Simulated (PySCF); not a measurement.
**Debugging a PySCF script (RaO)**

```python
from pyscf import gto, scf

mol = gto.M(
    atom='Ra 0 0 0; O 0 0 2.297',
    basis='crenbl',
    ecp={'Ra': 'crenbl', 'O': 'crenbl'},
    charge=0,
    spin=0,
    verbose=4,
)
mf = scf.UHF(mol)
mf.max_cycle = 5
mf.kernel()
mf.nuc_grad_method().kernel()
mf.dip_moment()
print('orbital energies (hartree):', [e[max(0, n-3):n+3].round(4) for e, n in zip(mf.mo_energy, mol.nelec)])
```

```bash
$ OMP_NUM_THREADS=1 python input.py
```

The log, shortened:

```
[earlier lines left out]
basis = crenbl
ecp = {'Ra': 'crenbl', 'O': 'crenbl'}

******** <class 'pyscf.scf.uhf.UHF'> ********
method = UHF
initial guess = minao
damping factor = 0
level_shift factor = 0
DIIS = <class 'pyscf.scf.diis.CDIIS'>
SCF conv_tol = 1e-09
SCF max_cycles = 5
number electrons alpha = 8  beta = 8
init E= -22.0572532980021
cycle= 1 E= -38.9912244019521  delta_E= -16.9  |g|= 0.931  |ddm|= 32.6
cycle= 2 E= -31.5565580716996  delta_E= 7.43  |g|= 1.82  |ddm|=    4
cycle= 3 E= -39.0206459255051  delta_E= -7.46  |g|= 0.798  |ddm|= 3.13
cycle= 4 E= -39.1039567568077  delta_E= -0.0833  |g|= 0.684  |ddm|= 0.265
cycle= 5 E= -39.3687319884013  delta_E= -0.265  |g|= 0.075  |ddm|= 1.21
SCF not converged.
SCF energy = -39.3687319884013 after 5 cycles  <S^2> = 8.9699253e-05  2S+1 = 1.0001794

WARN: Ground state UHF not converged

******** <class 'pyscf.grad.uhf.Gradients'> for <class 'pyscf.scf.uhf.UHF'> ********
unit = Eh/Bohr
--------------- UHF gradients ---------------
         x                y                z
0 Ra    -0.0000000000     0.0000000000    -0.0629381800
1 O     0.0000000000    -0.0000000000     0.0629381800
----------------------------------------------
Dipole moment(X, Y, Z, Debye): -0.00000, -0.00000, -14.22533
orbital energies (hartree): [array([-0.2426, -0.2419, -0.2419, -0.0311,  0.0056,  0.0056]), array([-0.2414, -0.241 , -0.241 , -0.0311,  0.0056,  0.0056])]
```

Problem. Which setting is at fault, why, and what does a mended input give?

Solution. The cycle limit (5): the limit is below the number of cycles that the SCF needs. With this edit
```diff
- mf.max_cycle = 5
```
the run finishes: E(SCF) = -39.375283 Eh, μz(SCF) = -12.52 D, gradient on the second atom 0.0560 Eh/bohr.

The bond length is a typed value, not an optimised one. No search for the lowest solution was made.

Of two timed runs behind this (inputs of 2 atoms; 1 unconverged or failed), the shorter lasted 1.5 s of wall time and the longer 3.1 s, on one thread of Intel Xeon Platinum 8488C. The hosts were shared with other jobs, which can slow a run.
